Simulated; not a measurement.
Reaction (formal exchange of groups at a Ga–Zn bond): `[SiH3][CH2][Zn][GaH2]` + `N=C(N)F` → `N=[C](N)[GaH2]` + `[F][Zn][CH2][SiH3]`

Computed with an electronic-structure code on PBE0-D4/def2-TZVP structures; ΔE is electronic, products minus reactants. CCSD(T)/CBS is the MP2 limit (def2-TZVPP, def2-QZVPP) plus CCSD(T) − MP2 in def2-TZVPP, frozen cores. DFT in def2-TZVPP. B3LYP here is the variant with VWN-RPA as its local correlation; programs differ in this. For Ga outer-core shells are correlated without core-valence functions, which leaves a few kJ/mol of doubt a bond. Scalar relativity is left out up to krypton. Each species was taken in one conformer, which may not be the lowest.

**Question.** Is it downhill or uphill in electronic energy at CCSD(T)/CBS, and by how much? (Estimate.)

**Answer.** The calculation gave: Downhill: ΔE = -0.73 eV.

**Question.** What do these levels give: ωB97M-V, B2PLYP, PBE, B3LYP, MP2/def2-TZVPP, CCSD/def2-TZVPP? (Best estimate.)

**Answer.** The program gave: ωB97M-V -0.52, B2PLYP -0.62, PBE -0.48, B3LYP -0.52, MP2/def2-TZVPP -0.75, CCSD/def2-TZVPP -0.61 eV.

Largest T1 diagnostic among the species: 0.015.

The D4 term adds −0.04 eV with B3LYP and −0.02 eV with PBE0; it sums over pairs of atoms, weighted by their polarisabilities, and B3LYP, whose exchange is more repulsive, gets the larger term. From PBE to PBE0 (25 % exact exchange), in def2-TZVPP and without D4, ΔE moves by +0.06 eV.

Wall times of runs on species here (7 to 11 atoms): PBE0-D4/def2-TZVPP single point (4 runs), 1.5 to 3 s each on 2 to 4 threads, plus one NVIDIA H100 GPU for one of the runs; PBE0-D4/def2-TZVP vibrational analysis (3 runs), 57 s to 2.5 min each on 2 threads, plus one NVIDIA H100 GPU for one of the runs. They ran on various AMD EPYC and Arm Neoverse processors. The hosts and some GPUs were shared, and the program was a development build.
